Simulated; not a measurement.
Valence configurations of the plutonium ion Pu3+ (all share [Rn]). Calculated with a radial shooting solver on a logarithmic mesh with Libxc functionals: scalar-relativistic Kohn-Sham, SCAN, spin-polarised, spherical densities, finite nucleus; open shells are filled with parallel spins first (spin-orbit coupling, left out, can overturn this in heavy ions); meta-GGA in the generalised Kohn-Sham scheme; Fermi nuclear charge, rms radius 5.8948 fm. Order these by energy: 5f4 6d1; 5f4.5 7p0.5; 5f3 6d1 7p1; 5f3 6d2; 5f4.5 6d0.5; 5f5.

Answer. From the lowest, in eV above it: 5f5 0.000; 5f4.5 6d0.5 3.389; 5f4.5 7p0.5 7.217; 5f4 6d1 7.309; 5f3 6d2 16.911; 5f3 6d1 7p1 25.998. NIST lists [Rn] 5f5 as the ground configuration; this level of theory agrees among the configurations tried. The energies are those of spherical high-spin densities, not of single terms. No valid solution was reached for [Rn] 5f4 7s1; [Rn] 5f3 7s2; [Rn] 5f2 6d1 7s2; [Rn] 5f4.5 7s0.5.

Run times: 10 timed runs behind this (4 unconverged or failed) lasted 0.33 to 0.83 s of wall time each (median 0.42 s), on one thread (processor not recorded).
